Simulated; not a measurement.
Ionisation ladder of iron, from Fe I to Fe XXII. Each ion is in the ground configuration listed by NIST, and IE = E(next ion) - E(this ion). Calculated with a radial shooting solver on a logarithmic mesh with Libxc functionals: Dirac Kohn-Sham, BLYP, spin-unpolarised, spherical densities, finite nucleus; open shells fill j = l - 1/2 first; Fermi nuclear charge, rms radius 3.7377 fm.

| species | configuration | E (hartree) | IE, Delta-SCF (eV) | <r> HOMO (bohr) | IE, NIST (eV) | kind | error (eV) |
|---|---|---|---|---|---|---|---|
| Fe I | [Ar] 3d6 4s2 | -1272.80443 | 8.725 | 2.99 | 7.902 | exp. | +0.822 |
| Fe II | [Ar] 3d6 4s1 | -1272.48380 | 16.376 | 2.71 | 16.199 | exp. | +0.177 |
| Fe III | [Ar] 3d6 | -1271.88199 | 34.121 | 1.09 | 30.65 | exp. | +3.470 |
| Fe IV | [Ar] 3d5 | -1270.62805 | 52.936 | 0.994 | 54.91 | exp. | -1.974 |
| Fe V | [Ar] 3d4 | -1268.68267 | 74.451 | 0.922 | 75.0 | semi-emp. | -0.549 |
| Fe VI | [Ar] 3d3 | -1265.94665 | 97.980 | 0.867 | 98.99 | exp. | -1.005 |
| Fe VII | [Ar] 3d2 | -1262.34596 | 123.51 | 0.822 | 124.97 | exp. | -1.5 |
| Fe VIII | [Ar] 3d1 | -1257.80695 | 150.92 | 0.783 | 151.06 | exp. | -0.1 |
| Fe IX | [Ar] | -1252.26085 | 233.99 | 0.762 | 233.6 | semi-emp. | +0.4 |
| Fe X | [Ne] 3s2 3p5 | -1243.66197 | 263.40 | 0.745 | 262.1 | semi-emp. | +1.3 |
| Fe XI | [Ne] 3s2 3p4 | -1233.98226 | 293.66 | 0.730 | 290.9 | semi-emp. | +2.8 |
| Fe XII | [Ne] 3s2 3p3 | -1223.19047 | 324.71 | 0.716 | 331 | semi-emp. | -6.1 |
| Fe XIII | [Ne] 3s2 3p2 | -1211.25761 | 359.00 | 0.697 | 361 | semi-emp. | -2.0 |
| Fe XIV | [Ne] 3s2 3p1 | -1198.06447 | 391.60 | 0.684 | 392 | semi-emp. | -0.6 |
| Fe XV | [Ne] 3s2 | -1183.67359 | 457.85 | 0.682 | 456.2 | exp. | +1.7 |
| Fe XVI | [Ne] 3s1 | -1166.84790 | 490.13 | 0.672 | 489.31 | semi-emp. | +0.8 |
| Fe XVII | [Ne] | -1148.83590 | 1264.3 | 0.231 | 1263 | semi-emp. | +1.6 |
| Fe XVIII | [He] 2s2 2p5 | -1102.37347 | 1363.2 | 0.227 | 1358 | semi-emp. | +5.4 |
| Fe XIX | [He] 2s2 2p4 | -1052.27748 | 1464.5 | 0.223 | 1460 | semi-emp. | +4.5 |
| Fe XX | [He] 2s2 2p3 | -998.45747 | 1568.1 | 0.219 | 1575.6 | exp. | -7.5 |
| Fe XXI | [He] 2s2 2p2 | -940.82973 | 1689.7 | 0.212 | 1687 | semi-emp. | +2.7 |
| Fe XXII | [He] 2s2 2p1 | -878.73514 | 1798.1 | 0.209 | 1798 | semi-emp. | -0.3 |

Reference values: NIST Atomic Spectra Database (exp. = measured, semi-emp. = semi-empirical, theory = theoretical value adopted there). Errors are taken from the NIST values before rounding. The ionisation energy per charge of the ion left behind rises most, in proportion, at Fe XVII ([Ne]), from 30.633 to 74.371 eV. Against the entries that are not theoretical the mean signed error is +0.7 % and the largest +11.3 %. Spin polarisation and multiplet splitting are left out, so open shells lie too high by an amount that depends on their filling.

Beside tabulated values, note that spin-unpolarised runs miss the spin-polarisation part of the exchange energy of open shells.

Timing: 23 timed runs behind this took 0.02 to 0.1 s of wall time each (median 0.05 s), on one thread (processor not recorded).
